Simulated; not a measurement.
C4H9B, SMILES `C=CB(C)C`. Charge 0, multiplicity 1.

Cartesian coordinates in Å:
```
C -0.9494 1.1909 1.6359
C -0.8072 0.9809 0.3257
B 0.0996 -0.1267 -0.2908
C 0.9479 -1.1081 0.5880
C 0.1465 -0.2445 -1.8557
H -0.4241 0.5839 2.3675
H -1.5906 1.9707 2.0381
H -1.3701 1.6353 -0.3416
H 2.0041 -1.0276 0.3022
H 0.6709 -2.1417 0.3458
H 0.8785 -0.9825 1.6696
H 0.7973 -1.0304 -2.2437
H -0.8650 -0.4113 -2.2474
H 0.4617 0.7111 -2.2937
```

(1) List the harmonic frequencies (cm⁻¹, unscaled) at PBE0-D4/def2-TZVP. (Estimate.)

(2) Is this a minimum?

Results:

(1) The calculation gave: 46i, 53, 101, 240, 305, 342, 447, 563, 679, 686, 834, 852, 937, 1011, 1021, 1060, 1154, 1207, 1312, 1322, 1332, 1449, 1449, 1453, 1455, 1455, 1679, 3023, 3027, 3078, 3081, 3115, 3126, 3131, 3139, 3218.

(2) No: 1 imaginary mode, so it is a saddle point.

Wall-clock times of runs on this molecule (14 atoms): PBE0-D4/def2-TZVP relaxation, 32 s; PBE0-D4/def2-TZVP vibrational analysis, 3.3 min. They ran on 4 threads of Arm Neoverse V2. The hosts were shared, so the times are rough. The program was a development build.
